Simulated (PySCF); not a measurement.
A mixed set of molecules.

All values: wB97X-D/def2-SVPD (PySCF) at PBE0-D3(BJ)/def2-SVP geometries, gas phase, one conformer each. Core orbitals are frozen in the response; Δα² is half the sum of the squared differences of the principal polarisabilities.

Question: Rank by vertical ionisation energy (ΔSCF), highest first.
A. `BC/C(C)=C(\C)CC`
B. `C(C=C)B(CCC)C`
C. `C1CCB(CC)CC1`
D. `C1(CCC1)BCCC`

Answer: D (9.78 eV), C (9.60 eV), B (9.06 eV), A (8.72 eV).

Question: Rank by HOMO–LUMO gap, lowest first.
A. `BC/C(C)=C(\C)CC`
B. `[O+]#[C-]->[Ni](<-[PH3])(<-[PH3])<-[PH3]`
C. `C1CCB(CC)CC1`
D. `CCCBC1CCC1`
E. `C=CCB(C)CCC`

Answer: B (9.39 eV), A (10.17 eV), E (10.51 eV), D (10.90 eV), C (11.13 eV).

Question: Rank by polarisability anisotropy Δα, highest first.
A. `[CH2:1]=[CH:2][CH2:3][B:4]([CH3:5])[CH2:6][CH2:7][CH3:8]` with C1–C2–C3–B4 -107°, C2–C3–B4–C5 -174°, C3–B4–C6–C7 177°, B4–C6–C7–C8 179°
B. Ni(PH3)3(CO), `[O+]#[C-]->[Ni](<-[PH3])(<-[PH3])<-[PH3]`
C. `[BH2:1][CH2:2]/[C:3]([CH3:4])=[C:5](\[CH3:6])[CH2:7][CH3:8]` with H–B1–C2–C3 -84° and 112°, B1–C2–C3–C4 103°, C3–C5–C7–C8 -99°
D. `[CH3:1][CH2:2][B:3]1[CH2:4][CH2:5][CH2:6][CH2:7][CH2:8]1` with C1–C2–B3–C4 -157°, C2–B3–C4–C5 -159°, B3–C4–C5–C6 -41°, C4–C5–C6–C7 60°, C5–C6–C7–C8 -59°

Answer: A (4.07 Å³), D (3.54 Å³), C (3.26 Å³), B (0.22 Å³).

All values together:

```tsv
SMILES	formula	μ (D)	HOMO (eV)	LUMO (eV)	α (Å³)	Δα (Å³)	electrons	α per electron (Å³)	ΔSCF removal energy (eV)
[O+]#[C-]->[Ni](<-[PH3])(<-[PH3])<-[PH3]	CH9NiOP3	3.06	-7.76	1.63	19.38	0.22	96	0.202	–
C=CCB(C)CCC	C7H15B	0.61	-8.87	1.64	14.92	4.07	62	0.241	9.06
CCB1CCCCC1	C7H15B	0.06	-9.49	1.64	14.02	3.54	62	0.226	9.60
BC/C(C)=C(\C)CC	C7H15B	2.36	-8.71	1.46	14.84	3.26	62	0.239	8.72
CCCBC1CCC1	C7H15B	0.48	-9.69	1.21	14.35	4.06	62	0.231	9.78
```

Conformers: `[CH2:1]=[CH:2][CH2:3][B:4]([CH3:5])[CH2:6][CH2:7][CH3:8]` with C1–C2–C3–B4 -107°, C2–C3–B4–C5 -174°, C3–B4–C6–C7 177°, B4–C6–C7–C8 179°; `[CH3:1][CH2:2][B:3]1[CH2:4][CH2:5][CH2:6][CH2:7][CH2:8]1` with C1–C2–B3–C4 -157°, C2–B3–C4–C5 -159°, B3–C4–C5–C6 -41°, C4–C5–C6–C7 60°, C5–C6–C7–C8 -59°; `[BH2:1][CH2:2]/[C:3]([CH3:4])=[C:5](\[CH3:6])[CH2:7][CH3:8]` with H–B1–C2–C3 -84° and 112°, B1–C2–C3–C4 103°, C3–C5–C7–C8 -99°; `[CH3:1][CH2:2][CH2:3][BH:4][CH:5]1[CH2:6][CH2:7][CH2:8]1` with C1–C2–C3–B4 -69°, C2–C3–B4–C5 160°, C3–B4–C5–C6 131°, B4–C5–C6–C7 -146°, C5–C6–C7–C8 17°, C6–C7–C8–C5 -17°, B4–C5–C8–C7 144°.

A dash marks a removal energy that wasn't run or isn't settled.

Cost: 5 timed runs behind this (TDDFT wB97X-D/def2-SVPD; inputs of 15 to 23 atoms) took 77 s to 14 min of wall time each (median 4 min), on one thread of various Arm Neoverse and Intel Xeon processors. The hosts were shared, so the times are rough.
